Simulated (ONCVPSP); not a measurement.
## revPBE ONCV dataset for hafnium, scalar-relativistic all-electron reference.

Input for ONCVPSP 4.0.1:

```
# ATOM AND REFERENCE CONFIGURATION
# atsym  z   nc   nv     iexc    psfile
  Hf 72.00   10    4  -102130      upf
#
#   n    l    f
    1    0    2.00
    2    0    2.00
    2    1    6.00
    3    0    2.00
    3    1    6.00
    3    2   10.00
    4    0    2.00
    4    1    6.00
    4    2   10.00
    4    3   14.00
    5    0    2.00
    5    1    6.00
    5    2    2.00
    6    0    1.00
#
# PSEUDOPOTENTIAL AND OPTIMIZATION
# lmax
    2
#
#   l,   rc,      ep,       ncon, nbas, qcut
    0    2.00    0.00    4    9    4.90
    1    1.80    0.00    4    8    9.10
    2    2.75    0.00    4    8    6.20
#
# LOCAL POTENTIAL
# lloc, lpopt,  rc(5),   dvloc0
    4    2    1.45    6.00
#
# VANDERBILT-KLEINMAN-BYLANDER PROJECTORs
# l, nproj, debl
    0    2    0.70
    1    1    1.60
    2    2    1.20
#
# MODEL CORE CHARGE
# icmod, fcfact, rcfact
    0    0.00    0.00
#
# LOG DERIVATIVE ANALYSIS
# epsh1, epsh2, depsh
   -4.00    5.00    0.02
#
# OUTPUT GRID
# rlmax, drl
    6.00    0.01
#
# TEST CONFIGURATIONS
# ncnf
    4
# nvcnf
#   n    l    f
    4
    5    0    2.00
    5    1    6.00
    5    2    2.00
    6    0    2.00
#
    4
    5    0    2.00
    5    1    6.00
    5    2    2.00
    6    0    0.00
#
    4
    5    0    2.00
    5    1    6.00
    5    2    1.00
    6    0    0.00
#
    4
    5    0    1.00
    5    1    6.00
    5    2    2.00
    6    0    2.00
#
```

Command:

```bash
oncvpsp.x < Hf.dat > Hf.out
```

Resulting log (shortened: citation, most of the input echo, consistency checks and plot data are left out):

```
ONCVPSP  (Optimized Norm-Conservinng Vanderbilt PSeudopotential)
scalar-relativistic version 4.0.1

#   n    l    f        energy (Ha)
    1    0    2.00    -2.3996226E+03
    2    0    2.00    -4.1058976E+02
    2    1    6.00    -3.6050282E+02
    3    0    2.00    -9.3751710E+01
    3    1    6.00    -7.8791521E+01
    3    2   10.00    -6.1104042E+01
    4    0    2.00    -1.9092076E+01
    4    1    6.00    -1.4185541E+01
    4    2   10.00    -7.8487351E+00
    4    3   14.00    -8.7126759E-01
    5    0    2.00    -2.7157004E+00
    5    1    6.00    -1.5608123E+00
    5    2    2.00    -3.3532611E-01
    6    0    1.00    -3.9941207E-01

Reference configufation results
  iterations    38
  all-electron total energy (Ha)   -1.50782647D+04

Begin loop to  construct optimized pseudo wave functions
and semi-local pseudopoentials for all angular momenta

Calculating optimized projector #   1

 for l=   0

    Fraction of norm inside rc  0.974439
    Optimizing pswf for qcut=   4.90 a_B^-1,  ecut=  12.03 Ha
    Residual kinetic energy error=  6.05D-05 Ha

    Energy error per electron        Cutoff
         Ha          eV             Ha
         0.01000     0.27211        4.11
         0.00100     0.02721        5.95
         0.00010     0.00272       11.36
         0.00001     0.00027       52.79

Calculating optimized projector #   2

 for l=   0

    Fraction of norm inside rc  0.103602
    Optimizing pswf for qcut=   4.90 a_B^-1,  ecut=  12.03 Ha
    Residual kinetic energy error=  1.56D-04 Ha

    Energy error per electron        Cutoff
         Ha          eV             Ha
         0.01000     0.27211        3.62
         0.00100     0.02721        8.64
         0.00010     0.00272       13.86
         0.00001     0.00027       65.04

Calculating optimized projector #   1

 for l=   1

    Fraction of norm inside rc  0.844511
    Optimizing pswf for qcut=   9.11 a_B^-1,  ecut=  41.50 Ha
    Residual kinetic energy error=  1.95D-08 Ha

    Energy error per electron        Cutoff
         Ha          eV             Ha
         0.01000     0.27211       15.15
         0.00100     0.02721       22.58
         0.00010     0.00272       28.02
         0.00001     0.00027       32.29

   Wellstate for l =  2  n =  7
     eigenvalue =   0.8647
     asymptotic potential =   1.3647
     half-point radius =  5.5187

Calculating optimized projector #   1

 for l=   2

    Fraction of norm inside rc  0.736563
    Optimizing pswf for qcut=   6.20 a_B^-1,  ecut=  19.23 Ha
    Residual kinetic energy error=  1.28D-08 Ha

    Energy error per electron        Cutoff
         Ha          eV             Ha
         0.01000     0.27211        8.27
         0.00100     0.02721       11.01
         0.00010     0.00272       13.32
         0.00001     0.00027       15.30

Calculating optimized projector #   2

 for l=   2

    Fraction of norm inside rc  0.160011
    Optimizing pswf for qcut=   6.20 a_B^-1,  ecut=  19.23 Ha
    Residual kinetic energy error=  6.13D-08 Ha

    Energy error per electron        Cutoff
         Ha          eV             Ha
         0.01000     0.27211        8.52
         0.00100     0.02721       11.46
         0.00010     0.00272       13.91
         0.00001     0.00027       15.88

Construct Vanderbilt / Kleinmman-Bylander projectors

B matrix Hermiticity error, ll=   0
   1   2    2.8400E-04

  Orthonormal projector coefficients -3.2096E+00  1.1903E+00

B matrix Hermiticity error, ll=   2
   1   2   -7.2360E-05

  Orthonormal projector coefficients -2.9421E+00 -4.5721E-01

Pseudoatom total energy  -49.101503

Diagnostic tests using Vanderbilt-Kleinman-Bylander pseudopotentials
  1 or more projectors used as specified by nproj input data

   l    rcore       rmatch      e in        delta e   norm test  slope test

   0   2.0072108   2.0681540  -2.7157004   0.0000025   1.0002193   1.0002051
   0   2.0072108   2.0681540  -0.3994121   0.0000020   1.0000255   1.0000200

   1   1.8023093   1.8570313  -1.5608123  -0.0000040   0.9999957   1.0000046

   2   2.7560428   2.8397222  -0.3353261  -0.0000009   1.0000459   1.0000474
   2   2.7560428   2.8397222   0.8646739   0.0000090   1.0001104   1.0001104

 Testing for bound ghosts
   n   l    E NL Schr. Eq   E Basis Diag.   E Cutoff

   1   0       -2.715698       -2.715695     87.25
   2   0       -0.399410       -0.382468     87.25

   2   1       -1.560816       -1.560791     68.76

   3   2       -0.335327       -0.335052     45.38

 Testing for highly-localized positive-energy ghosts
       l    <radius>/rc     E Basis Diag.   E Cutoff

Test configuration 0

   n   l     f        eae           eps        diff
   1   0  2.0000-2399.62257185
   2   0  2.0000 -410.58975917
   2   1  6.0000 -360.50282081
   3   0  2.0000  -93.75171006
   3   1  6.0000  -78.79152126
   3   2 10.0000  -61.10404183
   4   0  2.0000  -19.09207578
   4   1  6.0000  -14.18554109
   4   2 10.0000   -7.84873506
   4   3 14.0000   -0.87126759
   5   0  2.0000   -2.71570044   -2.71569789    2.55D-06
   5   1  6.0000   -1.56081233   -1.56081631   -3.98D-06
   5   2  2.0000   -0.33532611   -0.33532700   -8.96D-07
   6   0  1.0000   -0.39941207   -0.39941009    1.98D-06

    Total energies and differences
      AE_ref= -1.50782647D+04  AE_tst= -1.50782647D+04  dif=  0.00D+00
      PS_ref= -4.91015034D+01  PS_tst= -4.91015034D+01  dif= -6.39D-14
      PSP excitation error=  6.39D-14

Test configuration 1

   n   l     f        eae           eps        diff
   1   0  2.0000-2399.36727504
   2   0  2.0000 -410.33607104
   2   1  6.0000 -360.24907031
   3   0  2.0000  -93.49805620
   3   1  6.0000  -78.53786253
   3   2 10.0000  -60.85046117
   4   0  2.0000  -18.83838988
   4   1  6.0000  -13.93188956
   4   2 10.0000   -7.59520459
   4   3 14.0000   -0.61787571
   5   0  2.0000   -2.46232688   -2.46054127    1.79D-03
   5   1  6.0000   -1.30677210   -1.30612263    6.49D-04
   5   2  2.0000   -0.09707260   -0.09711692   -4.43D-05
   6   0  2.0000   -0.18600894   -0.18619134   -1.82D-04

    Total energies and differences
      AE_ref= -1.50782647D+04  AE_tst= -1.50785552D+04  dif= -2.90D-01
      PS_ref= -4.91015034D+01  PS_tst= -4.93921966D+01  dif= -2.91D-01
      PSP excitation error=  2.36D-04

Test configuration 2

   n   l     f        eae           eps        diff
   1   0  2.0000-2399.92376294
   2   0  2.0000 -410.88876040
   2   1  6.0000 -360.80192604
   3   0  2.0000  -94.05016509
   3   1  6.0000  -79.08998786
   3   2 10.0000  -61.40247216
   4   0  2.0000  -19.39068347
   4   1  6.0000  -14.48416070
   4   2 10.0000   -8.14727086
   4   3 14.0000   -1.16951570
   5   0  2.0000   -3.01384792   -3.01698620   -3.14D-03
   5   1  6.0000   -1.85807899   -1.85935465   -1.28D-03
   5   2  2.0000   -0.60944560   -0.60899846    4.47D-04

    Total energies and differences
      AE_ref= -1.50782647D+04  AE_tst= -1.50777490D+04  dif=  5.16D-01
      PS_ref= -4.91015034D+01  PS_tst= -4.85861264D+01  dif=  5.15D-01
      PSP excitation error=  3.00D-04

Test configuration 3

   n   l     f        eae           eps        diff
   1   0  2.0000-2400.37547297
   2   0  2.0000 -411.34215196
   2   1  6.0000 -361.25541130
   3   0  2.0000  -94.49984359
   3   1  6.0000  -79.53969834
   3   2 10.0000  -61.85278615
   4   0  2.0000  -19.84070352
   4   1  6.0000  -14.93456998
   4   2 10.0000   -8.59827309
   4   3 14.0000   -1.61971477
   5   0  2.0000   -3.46217142   -3.47121150   -9.04D-03
   5   1  6.0000   -2.29516816   -2.30079544   -5.63D-03
   5   2  1.0000   -0.99267472   -0.99303164   -3.57D-04

    Total energies and differences
      AE_ref= -1.50782647D+04  AE_tst= -1.50769525D+04  dif=  1.31D+00
      PS_ref= -4.91015034D+01  PS_tst= -4.77895625D+01  dif=  1.31D+00
      PSP excitation error=  2.90D-04

Test configuration 4

   n   l     f        eae           eps        diff
   1   0  2.0000-2399.90093967
   2   0  2.0000 -410.85041232
   2   1  6.0000 -360.76481804
   3   0  2.0000  -93.99897459
   3   1  6.0000  -79.03901041
   3   2 10.0000  -61.35237094
   4   0  2.0000  -19.34481297
   4   1  6.0000  -14.43962337
   4   2 10.0000   -8.10320025
   4   3 14.0000   -1.11649174
   5   0  1.0000   -2.92820049   -2.97828982   -5.01D-02
   5   1  6.0000   -1.74637963   -1.76792988   -2.16D-02
   5   2  2.0000   -0.44365740   -0.44645606   -2.80D-03
   6   0  2.0000   -0.45162616   -0.45446646   -2.84D-03

    Total energies and differences
      AE_ref= -1.50782647D+04  AE_tst= -1.50758704D+04  dif=  2.39D+00
      PS_ref= -4.91015034D+01  PS_tst= -4.66817198D+01  dif=  2.42D+00
      PSP excitation error= -2.55D-02
```

The run took about 3.9 s on one core of a shared server CPU.
